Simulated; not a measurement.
HCl$_{4}$Si$_{2}$, doublet, geometry from GFN2-xTB of the parent state (the spin is typed, not shown lowest).

Input for the program:
Input:
```yaml
crystal:
  periodic: [false, false, false]
  atoms:
    - {symbol: Cl, position_ang: [2.91864049, -1.07438102, -0.35666217]}
    - {symbol: Si, position_ang: [1.63398962, 0.38433247, -0.41856512]}
    - {symbol: Si, position_ang: [-0.72661439, 0.20053712, 0.10363308]}
    - {symbol: Cl, position_ang: [-0.83600653, -0.38331981, 2.01377507]}
    - {symbol: Cl, position_ang: [-1.48067734, -1.15103895, -1.16368360]}
    - {symbol: Cl, position_ang: [-1.47930803, 2.02886454, -0.18581842]}
    - {symbol: H, position_ang: [2.21172068, 1.66970491, -0.82033669]}
basis:
  gaussian:
    orbitals: 6-31G*
hamiltonian:
  xc: cam_b3lyp
magnetization: {spin_polarized: false, initial_magnetization: 1}
```

### Question
What is the computed number of basis functions (CAM-B3LYP/6-31G*, Cartesian d functions)?

### Answer
116

### Question
Predict the total energy from CAM-B3LYP/6-31G*.

### Answer
-2420.4678 Eh
